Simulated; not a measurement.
The same ligand exchange along the group F, Cl, Br.

Calculated with an electronic-structure code (gas phase, PBE0-D4/def2-TZVP geometries, no zero-point term in ΔE). CCSD(T)/CBS adds triple-zeta CCSD(T) − MP2 to the extrapolated MP2 energy (def2 sets, frozen cores). This one scheme is used for every species. For Br, Mg outer-core shells are correlated without core-valence functions, which leaves a few kJ/mol of doubt a bond. Scalar relativity is left out up to krypton. One conformer a species, not always the lowest.

(1) Order these by ΔE at CCSD(T)/CBS, lowest first. (Best estimate.)
A. `C[CH2][Mg][F]` + NH₃ → `C[CH2][Mg][NH2]` + H–F
B. `C[CH2][Mg][Cl]` + NH₃ → `C[CH2][Mg][NH2]` + HCl
C. `C[CH2][Mg][Br]` + NH₃ → `C[CH2][Mg][NH2]` + HBr

Largest T1 diagnostic: 0.010, for `C[CH2][Mg][F]`.

## Answers

(1) A (+125.8 kJ/mol), B (+150.4 kJ/mol), C (+159.9 kJ/mol).

Wall times of runs on species here: PBE0-D4/def2-TZVP vibrational analysis (8 runs), 1.2 s to 1.8 min each. They ran on 2 to 4 threads of various AMD EPYC, Arm Neoverse and Intel Xeon processors (where recorded). Some shared hosts; development build.
